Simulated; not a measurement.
Reactions of C$_{2}$H$_{6}$FGaS (`[CH3][Ga]([SH])[CH2]F`).

Isolated molecules relaxed with PBE0-D4/def2-TZVP; ΔE leaves out vibrations. CCSD(T)/CBS is the MP2 limit (def2-TZVPP, def2-QZVPP) plus CCSD(T) − MP2 in def2-TZVPP, frozen cores. This one scheme is used for every species. Double bonds are as drawn, so ΔE can hold a change between cis and trans. Functionals use def2-TZVPP. No spin–orbit coupling; open shells (•) take unrestricted orbitals. For Br, Ga outer-core shells are correlated without core-valence functions, which leaves a few kJ/mol of doubt a bond. Scalar relativity is left out up to krypton. Each species was taken in one conformer, which may not be the lowest.

| reaction | CCSD(T)/CBS(def2) (kcal/mol) |
| --- | --- |
| `[CH3][Ga]([SH])[CH2]F` → `[CH2]` (triplet) + `[CH3][Ga]([F])[SH]` | ? |
| `[CH3][Ga]([SH])[CH2]F` → `[CH]F` + `[CH3][GaH][SH]` | 89.7 |
| `[CH3][Ga]([SH])[CH2]F` + SiH₄ → `[CH3][Ga]([SiH3])[SH]` + `CF` | -10.9 |
| `[CH3][Ga]([SH])[CH2]F` + `[SiH3]/C=C/[SiH3]` → `[CH3][Ga]([SiH3])[SH]` + `FC/C=C/[SiH3]` | -6.7 |
| `[CH3][Ga]([SH])[CH2]F` + H–F → `[CH3][Ga]([F])[SH]` + `CF` | ? |
| `[CH3][Ga]([SH])[CH2]F` + NH₃ → `[CH3][Ga]([NH2])[CH2]F` + H₂S | ? |
| `[CH3][Ga]([SH])[CH2]F` + H₂ → `F[CH2][GaH][SH]` + CH₄ | -7.1 |
| `[CH3][Ga]([SH])[CH2]F` → `[CH2]F`• + `[CH3][Ga][SH]`• | 75.9 |
| `[CH3][Ga]([SH])[CH2]F` + `O=C1CCCN1` → `CN1CCCC1=O` + `F[CH2][GaH][SH]` | 11.4 |
| `[CH3][Ga]([SH])[CH2]F` + HBr → `[CH3][Ga]([SH])[Br]` + `CF` | -39.7 |

(1) Fill in the missing values. (Estimate.)

Largest T1 diagnostic: 0.018, for `[CH]F`.

Results:

(1) The calculation gave: `[CH3][Ga]([SH])[CH2]F` → `[CH2]` (triplet) + `[CH3][Ga]([F])[SH]`: +62.4 kcal/mol; `[CH3][Ga]([SH])[CH2]F` + H–F → `[CH3][Ga]([F])[SH]` + `CF`: -27.9 kcal/mol; `[CH3][Ga]([SH])[CH2]F` + NH₃ → `[CH3][Ga]([NH2])[CH2]F` + H₂S: +12.8 kcal/mol.

Wall times of runs on species here (2 to 16 atoms): PBE0-D4/def2-TZVPP single point (23 runs), 0.05 to 6 s each on 2 to 4 threads, plus one NVIDIA H100 GPU for one of the runs; MP2/def2-QZVPP single point (11 runs), 5.5 to 53 s each on 2 to 4 threads, plus one NVIDIA H100 GPU for one of the runs. They ran on various AMD EPYC, Arm Neoverse and Intel Xeon processors (where recorded). Some hosts and some GPUs were shared, so the times are rough. The program was a development build.
